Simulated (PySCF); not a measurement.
Several orderings of computed values.

Each SMILES stands for a single optimised conformer of the isolated species, non-relativistic unless stated. Electronic properties by PySCF.

Dipoles, sizes and rotational constants follow the conformer. The torsions of the flexible species, by atom-mapped SMILES:
- `[CH3:1][SiH2:2][C@@H:3]([CH3:4])[SiH2:5][Cl:6]`: C1–Si2–C3–C4 -177°, Si2–C3–Si5–Cl6 -58°
- `[CH3:1][NH:2][SiH2:3]/[CH:4]=[CH:5]/[SiH3:6]`: C1–N2–Si3–C4 175°, N2–Si3–C4–C5 -22°
- `[CH3:1][O:2][C:3](=[O:4])[c:5]1[cH:6][cH:7][cH:8][o:9]1`: C1–O2–C3–O4 0°, O2–C3–C5–C6 180°
- `[CH3:1][PH:2][CH2:3][P:4]([CH3:5])[CH3:6]`: C1–P2–C3–P4 -163°, P2–C3–P4–C5 -172°
- `[CH3:1][C:2]([CH3:3])([CH3:4])[PH:5][PH2:6]`: C1–C2–P5–P6 58°, H–P6–P5–C2 -169°, H–P6–P5–C2 99°
- `[CH3:1][Si@H:2]([SiH3:3])[CH2:4][CH2:5][Cl:6]`: C1–Si2–C4–C5 62°, Si2–C4–C5–Cl6 178°
- `[CH3:1][P:2]([CH3:3])[P:4]([CH3:5])[CH3:6]`: C1–P2–P4–C5 180°
- `[CH3:1][C:2](=[O:3])[O:4][c:5]1[cH:6][cH:7][cH:8][o:9]1`: C1–C2–O4–C5 180°, C2–O4–C5–C6 0°
- `[NH2:1][SiH2:2][SiH2:3][CH:4]1[CH2:5][CH2:6]1`: N1–Si2–Si3–C4 164°, Si2–Si3–C4–C5 27°, H–N1–Si2–Si3 174°, H–N1–Si2–Si3 -48°
- `[CH2:1]=[P@@:2]([CH3:3])([PH2:4])[CH2:5][CH3:6]`: C1–P2–C5–C6 -176°, H–P4–P2–C1 -44°, H–P4–P2–C1 48°

(1) Rank by HOMO–LUMO gap, lowest first (CAM-B3LYP/def2-SVPD at GFN2-xTB geometries).
A. `C[SiH2][C@@H](C)[SiH2]Cl`
B. `CN[SiH2]/C=C/[SiH3]`
C. `CC#C[SiH2]C`
D. `C[Si@H]([SiH3])CCCl`
E. `CC(C)(C)PP`
F. `CP(C)P(C)C`
G. `CPCP(C)C`
H. `COC(=O)C1=CC=CO1`

(2) By how much do the two ends of that ranking differ?

(3) Rank by HOMO energy, lowest first (CAM-B3LYP/def2-SVPD at GFN2-xTB geometries).
A. `[SiH2](C)[C@H]([SiH2]Cl)C`
B. `CN[SiH2]/C=C/[SiH3]`
C. `C#Cc1nnc([SiH3])n1C`
D. `C(P(C)C)PC`
E. `ClC(Cl)=C(Cl)Cl`

(4) Give the two extremes of that set in hartree.

(5) Rank by static isotropic polarisability, lowest first (CAM-B3LYP/def2-SVPD at GFN2-xTB geometries).
A. `C[SiH2][C@@H](C)[SiH2]Cl`
B. `CC(=O)Oc1ccco1`
C. `CC#C[SiH2]C`
D. `CP(C)P(C)C`
E. `ClCC[Si@H](C)[SiH3]`

(6) Give the two extremes of that set as polarisability volumes in Å³.

(7) Rank by electronic spatial extent ⟨r²⟩ about the centre of nuclear charge, lowest first (CAM-B3LYP/def2-SVPD at GFN2-xTB geometries).
A. `C(=C\[SiH3])/[SiH2]NC`
B. `ClC(Cl)=C(Cl)Cl`
C. `CC(C)(C)PP`
D. `CPCP(C)C`
E. `C[SiH2][C@@H](C)[SiH2]Cl`

(8) Rank by dipole moment, lowest first (CAM-B3LYP/def2-SVPD at GFN2-xTB geometries).
A. `c1(C(OC)=O)ccco1`
B. `CP(C)P(C)C`
C. `C[SiH2][C@@H](C)[SiH2]Cl`
D. `CC(C)(C)PP`
E. `CN[SiH2]/C=C/[SiH3]`
F. `C[Si@H]([SiH3])CCCl`
G. `C#Cc1nnc(C)n1[SiH3]`

(9) Give the two extremes of that set in atomic units.

(10) Rank by smallest rotational constant, lowest first (GFN2-xTB).
A. `C[SiH2][C@@H](C)[SiH2]Cl`
B. `N[SiH2][SiH2]C1CC1`
C. `C=[P@@](C)(P)CC`
D. `C[Si@H]([SiH3])CCCl`
E. `CC(C)(C)PP`

(11) By how much do the two ends of that ranking differ?

## Answers

(1) H (8.13 eV), F (8.36 eV), B (8.47 eV), E (8.71 eV), G (9.05 eV), C (9.99 eV), D (10.24 eV), A (10.44 eV).

(2) By 2.31 eV, between `C[SiH2][C@@H](C)[SiH2]Cl` and `COC(=O)c1ccco1`.

(3) A (-9.46 eV), E (-8.75 eV), C (-8.45 eV), B (-8.17 eV), D (-7.85 eV).

(4) `C[SiH2][C@@H](C)[SiH2]Cl`: -0.348 Eh; `CPCP(C)C`: -0.288 Eh.

(5) C (75.5 au), B (78.3 au), A (100.7 au), D (104.8 au), E (108.6 au).

(6) `CC#C[SiH2]C`: 11.19 Å³; `C[Si@H]([SiH3])CCCl`: 16.09 Å³.

(7) C (1028 bohr²), D (1251 bohr²), B (1271 bohr²), E (1332 bohr²), A (1600 bohr²).

(8) B (0.00 D), D (0.77 D), E (1.04 D), C (1.74 D), A (1.93 D), F (2.24 D), G (5.75 D).

(9) `CP(C)P(C)C`: 0.00 au; `C#Cc1nnc(C)n1[SiH3]`: 2.26 au.

(10) D (0.665 GHz), A (0.984 GHz), B (1.052 GHz), E (1.367 GHz), C (1.480 GHz).

(11) By 0.815 GHz, between `C=[P@@](C)(P)CC` and `C[Si@H]([SiH3])CCCl`.

Wall time of the runs: TDDFT B3LYP/def2-SVPD (2 runs, 17 to 18 atoms), 23 to 37 s each; TDDFT CAM-B3LYP/def2-SVPD (12 runs, 6 to 18 atoms), 15 s to 2.5 min each. They ran on one thread of various Arm Neoverse processors (where recorded). Each time covers all that its run computed. Some hosts were shared with other jobs.
